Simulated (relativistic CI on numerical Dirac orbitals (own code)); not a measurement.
Computed by Dirac-Coulomb-Breit CI, separate exchange-only KLI orbitals for each configuration, model QED, unscaled Slater integrals (own radial code, finite nucleus).

The strongest absorption lines from the ground level of an ion, among the configurations computed and to levels below about 784 eV (vacuum wavelength in Å, gf): 15.862 (2.6), 27.487 (0.28), 27.835 (5.6), 29.162 (2.5), 31.185 (1.2), 32.210 (0.42), 32.441 (0.24), 32.829 (0.61).

Task: Which ion is it?
A. Rg73+
B. Cm58+
C. Md63+
D. Sg68+

Result: C. Md63+ has 38 electrons and the ground level 4s²4p⁶4d² ³F2; the strongest line goes to 4s²4p⁶4d4f ³G°3. The pattern of lines fixes the number of electrons, and along that sequence the line energies rise steadily with the charge (about as its square where n changes within one kind of shell, about linearly where n is kept but much faster in heavy ions where fine structure, which grows about as Z⁴, sets the gap, and irregularly where shells cross), which fixes Z. Configurations outside the model, such as inner-shell arrays, can give stronger lines. At this charge energies of transitions that change n are usually good to better than 1 %, and those within a shell (Δn = 0) to a few per cent.

LS names give the leading component of a level, which can be under half, so a name can repeat, a term be missing and a line seem to break the LS rules.

The run behind this took 2 s on one thread of AMD EPYC 7R43 (Zen 3). The host was shared with other jobs, which can slow a run.
